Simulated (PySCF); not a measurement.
An unknown shows these calculated signals:

¹H NMR (600 MHz, computed): δ 9.51 (m, 1H), 9.18 (m, 1H), 7.67 (m, 1H), 7.10 (m, 1H), 6.35 (m, 1H), 5.91 (m, 1H), 2.93 (s, 3H).

¹³C{¹H} NMR (computed): δ 200.0 (C), 170.8 (C), 157.8 (CH), 149.6 (C), 146.4 (CH), 142.3 (CH), 136.2 (CH), 127.2 (CH2), 31.0 (CH3).

Computational details: geometry from GFN2-xTB, σ from GIAO-PBE0/pcSseg-1, in PySCF 2.14 (a single conformation, no solvent, non-relativistic Hamiltonian, one averaged value for each set of equivalent atoms).

Referencing at the same level of theory: ¹H, ¹³C against TMS.

Which of these does the molecule contain: a tert-butyl group, a ketone, a non-aromatic C=C double bond, a vinyl group CH=CH2, an NH or NH2 group, a CH3CH2 unit?

Results:


- A tert-butyl group: no.
- A ketone: yes (δC 200.0).
- A non-aromatic C=C double bond: yes.
- A vinyl group CH=CH2: yes (δC 127.2, 146.4; δH 6.35 (m), 5.91 (m), 7.10 (m)).
- An NH or NH2 group: no.
- A CH3CH2 unit: no.

The data belong to SMILES C=Cc1ccc(C(C)=O)pc1, C9H9OP; they needn't prove each group on their own.

Carbon signals by region: 2 in the far downfield region (above 160 ppm), 6 in the sp2 and nitrile region (100–160 ppm), 1 below 50 ppm. Above 160 ppm: 200.0, ketone carbonyl carbon, 170.8, substituted aromatic carbon.

Splittings by ³¹P in the carbon and heteronuclear signals aren't shown, as no couplings were computed. Shifts are as computed. Against solution values, carbons near 30 ppm lie about +3 ppm off and those near 130 ppm about +5 ppm. Of 1211 compounds with measured shifts, 218 miss one by over three times the rms of a fit or turn the order of signals round; such compounds aren't used in these exercises. No couplings were computed; multiplicities are counted from neighbouring protons, with m where these are inequivalent, close in shift, in a saturated or five-membered ring or joined by F or P, and br s for small geminal =CH2 splittings.

Cost: the PBE0/pcSseg-1 NMR shielding run behind this (20 atoms in its input) took 2 min on one thread of Intel Xeon Platinum 8259CL, with a peak memory of 1.1 GiB. The host was shared, so the time is rough.
